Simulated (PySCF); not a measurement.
# Pa⁸⁸⁺: ionisation energy

Pa⁸⁸⁺ [He] 2s1 (2S) → Pa⁸⁹⁺ 1s2 (1S), as a difference of total energies. Calculation: PySCF 2.14, in an uncontracted even-tempered set (18 s from 78 bohr⁻², ratio 2.2; 8 p from 120 bohr⁻², ratio 2.4; 5 d from 360 bohr⁻², ratio 2.4; 5 f from 530 bohr⁻², ratio 2.4; 4 g from 800 bohr⁻², ratio 2.4); the spin-free X2C one-electron Hamiltonian (Gaussian nucleus). Correlated levels: nothing frozen; virtual orbitals above 40 to 60 times the deepest correlated orbital energy dropped. The calculations carry no spin-orbit coupling.

```
                 method  ionisation energy (eV)
                    UHF                 32027.6
                    LDA                 32008.4
                    PBE                 32040.2
                   PBE0                 32037.1
                 r2SCAN                 32023.7
                r2SCANh                 32024.1
                   BP86                 32040.6
    MP2 (all electrons)                 32027.9
SCS-MP2 (all electrons)                 32027.9
```

For this ion Breit and QED terms and the two-electron picture change, all absent here, outweigh the differences among the correlated methods.

For comparison: 31971.6 ± 0.6 eV (theoretical estimate listed by NIST; NIST Atomic Spectra Database, ionization energies).
